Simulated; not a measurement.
Results of a calculation; reference values are marked as such.
At55+, 30 electrons, occupied as [Ar] 3d10 4s2. Level of theory: scalar-relativistic Kohn-Sham, PBE, spin-unpolarised, spherical densities, point nucleus (a radial shooting solver on a logarithmic mesh with Libxc functionals).

Unscreened Slater integrals over Kohn-Sham orbitals (cm^-1).

F0(4s,4s): 612640
F0(4s,3d): 765370
G2(4s,3d): 75255
F0(4s,3p): 751520
G1(4s,3p): 78412
F0(4s,3s): 752610
G0(4s,3s): 60004
F0(3d,3d): 1340200
F2(3d,3d): 687970
F4(3d,3d): 443850
F0(3d,3p): 1251800
F2(3d,3p): 602070
G1(3d,3p): 652800
G3(3d,3p): 433580
F0(3d,3s): 1258300
G2(3d,3s): 521690
F0(3p,3p): 1200900
F2(3p,3p): 600120
F0(3p,3s): 1204400
G1(3p,3s): 787290
F0(3s,3s): 1210300

Timing: the run behind this took 0.1 s of wall time on one thread (processor not recorded).
